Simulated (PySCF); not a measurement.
**Simulated absorption spectrum**

Compound: C2H9NSSi.
SMILES with atom numbers: `[CH3:1][N:2]([CH3:3])[SiH2:4][SH:5]` (hydrogens: H6, H7, H8 on C1; H9, H10, H11 on C3; H12, H13 on Si4; H14 on S5)

Geometry (GFN2-xTB, Å), atoms numbered from 1 in this order:
```xyz
14
C2H9NSSi angstrom
C     -1.4492   -0.9637    0.3698
N     -0.3374   -0.0525    0.4553
C     -0.7548    1.3219    0.5975
Si     1.2047   -0.5508   -0.0779
S      2.5602    1.0113    0.5068
H     -2.0797   -0.8643    1.2575
H     -2.0671   -0.7621   -0.5127
H     -1.0850   -1.9853    0.3090
H     -1.3554    1.6488   -0.2589
H     -1.3604    1.4309    1.5016
H      0.1151    1.9672    0.6828
H      1.3842   -0.7319   -1.5247
H      1.5679   -1.7688    0.6414
H      3.6562    0.2989    0.3103
```

Computed, not measured: TDDFT B3LYP/def2-SVPD, vertical, gas phase, core orbitals frozen in the response (PySCF).

Computed states:

```
state  E (eV)       f
   S1    5.33   0.012
   S2    5.50  0.0079
   S3    5.89  0.0056
   S4    5.92   0.023
   S5    6.11  0.0059
   S6    6.34   0.029
   S7    6.60  0.0045
   S8    6.65  0.0094
```

Each state is given a Gaussian of 0.25 eV full width at half maximum, with ε(max) = 2.175×10⁸ f / Δν̃ (Δν̃ the width in cm⁻¹). The width is an assumption, not a result. The curve ends short of the highest state used, and states not computed would add to its high-energy end.

Task: What does the envelope look like, and where are its maxima?

Result: 
| E (eV) | ε (L mol⁻¹ cm⁻¹) |
| --- | --- |
| 4.95 | 2 |
| 4.98 | 6 |
| 5.00 | 12 |
| 5.03 | 26 |
| 5.05 | 44 |
| 5.08 | 88 |
| 5.10 | 133 |
| 5.13 | 234 |
| 5.16 | 380 |
| 5.18 | 503 |
| 5.21 | 719 |
| 5.23 | 876 |
| 5.26 | 1109 |
| 5.28 | 1249 |
| 5.31 | 1418 |
| 5.33 | 1494 |
| 5.36 | 1550 |
| 5.39 | 1544 |
| 5.41 | 1511 |
| 5.44 | 1430 |
| 5.46 | 1360 |
| 5.49 | 1232 |
| 5.51 | 1134 |
| 5.54 | 971 |
| 5.56 | 856 |
| 5.59 | 689 |
| 5.62 | 551 |
| 5.64 | 488 |
| 5.67 | 463 |
| 5.69 | 504 |
| 5.72 | 668 |
| 5.74 | 851 |
| 5.77 | 1230 |
| 5.80 | 1706 |
| 5.82 | 2048 |
| 5.85 | 2541 |
| 5.87 | 2817 |
| 5.90 | 3095 |
| 5.92 | 3169 |
| 5.95 | 3105 |
| 5.97 | 2959 |
| 6.00 | 2634 |
| 6.03 | 2254 |
| 6.05 | 2009 |

Maxima: 231 nm (5.37 eV), ε about 1600, made up of S1 (74%) and S2 (26%); 209 nm (5.93 eV), ε about 3200, made up of S3 (18%) and S4 (77%) (ε in L mol⁻¹ cm⁻¹; maxima over ε = 5, shares over 10%).

Task: On this curve, what absorbance would a 10⁻⁵ mol/L sample give at 222 nm over a 1 cm path?

Result: 222 nm is 5.585 eV, where ε is about 720 L mol⁻¹ cm⁻¹, so A = ε c l ≈ 0.0072 (Beer–Lambert, with the gas-phase spectrum and the assumed width).

Task: Coming from long wavelengths, where does ε first pass 100 L mol⁻¹ cm⁻¹?

Result: At about 244 nm (5.09 eV), 0.24 eV below S1.

Task: What would ε be at 5.93 eV, the highest of these maxima, with half the width (0.125 eV)?

Result: About 5770 L mol⁻¹ cm⁻¹ against 3170, a factor of about 1.8; a lone state at its own centre would give exactly 2.

Time: 60 s wall (with the writing of density and orbital grids); peak memory 0.72 GiB. Hardware: one thread, Intel Xeon at 2.50 GHz (x86_64), no GPU (shared host).

One conformer stands for the species.
